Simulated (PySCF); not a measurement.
**Working with the constants of LiAt⁻**

UHF constants of LiAt⁻, ²Σ⁺ (doublet), unpaired electrons σ ↑ (Li aug-cc-pVDZ, At aug-cc-pVDZ-PP with ECP60; scalar-relativistic core potentials (PySCF 2.14); masses 7.0160 and 209.9871 u):

| Property | Result |
| --- | --- |
| ωe | 313.7 cm⁻¹ |
| ωexe | 3.58 cm⁻¹ |
| Be | 0.33796 cm⁻¹ |
| αe | 0.00522 cm⁻¹ |

**Question.** What force constant and bond length do these constants imply?

**Answer.** Reduced mass μred = 6.7892 u; k = 5.8918×10⁻⁷·μred·ωe² (u, cm⁻¹, mdyn/Å) = 0.394 mdyn/Å; Re = √(16.8576/(μred·Be)) (u, cm⁻¹, Å) = 2.711 Å.

**Question.** Estimate the centrifugal constant D from the Kratzer relation and find the Dunham coefficient a1.

**Answer.** D = 4Be³/ωe² = 1.57e-06 cm⁻¹; a1 = −1 − αeωe/(6Be²) = -3.39.

Spin–orbit coupling is left out. Hartree–Fock leaves out correlation, which carries a large part of most bond energies and some tenths to 1 eV of ionisation energies. The state was picked by a PBE0 search and need not be the measured ground state.
